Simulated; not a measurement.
The numbers below are computed, except where a source is named.
Sc IV, 18 electrons, occupied as [Ar] (the NIST ground configuration).

Code: a radial shooting solver on a logarithmic mesh with Libxc functionals. Model: non-relativistic Kohn-Sham, PBE, spin-polarised, spherical densities, point nucleus.

Energy parts (eV):
| part | energy |
|---|---|
| total | -20646.557 |
| kinetic | 20628.380 |
| electron-nucleus | -48298.298 |
| Hartree | 8053.343 |
| exchange-correlation | -1029.982 |

Orbitals (lengths in bohr, moments of r in powers of bohr; <r^-3> diverges for s and p1/2; r(max) is where P^2 peaks; r(90%) holds 90 % of the orbital's charge):
[
 {"orbital": "1s", "occ.": "2", "eigenvalue (eV)": "-4403.370", "r(max)": "0.04836", "r(90%)": "0.131", "<r^-3>": "-", "<r^4>": "0.0001355"},
 {"orbital": "2s", "occ.": "2", "eigenvalue (eV)": "-502.7784", "r(max)": "0.2859", "r(90%)": "0.538", "<r^-3>": "-", "<r^4>": "0.03537"},
 {"orbital": "2p", "occ.": "6", "eigenvalue (eV)": "-420.8961", "r(max)": "0.2333", "r(90%)": "0.508", "<r^-3>": "218.3", "<r^4>": "0.02856"},
 {"orbital": "3s", "occ.": "2", "eigenvalue (eV)": "-85.7885", "r(max)": "0.9261", "r(90%)": "1.58", "<r^-3>": "-", "<r^4>": "2.665"},
 {"orbital": "3p", "occ.": "6", "eigenvalue (eV)": "-64.5727", "r(max)": "0.9583", "r(90%)": "1.73", "<r^-3>": "25.68", "<r^4>": "3.766"}
]

The highest occupied level is 3p at -64.573 eV. Summed over all electrons, <r^2> = 12.56 bohr^2, which gives a Langevin (diamagnetic) susceptibility term of -9.95 x 10^-6 cm^3/mol. The electron density at the nucleus is 6188 e/bohr^3. Virial ratio -V/T = 2.00088.

Run time: the run behind this took 0.19 s of wall time on one thread of Arm Neoverse N1. The host was shared with other jobs.
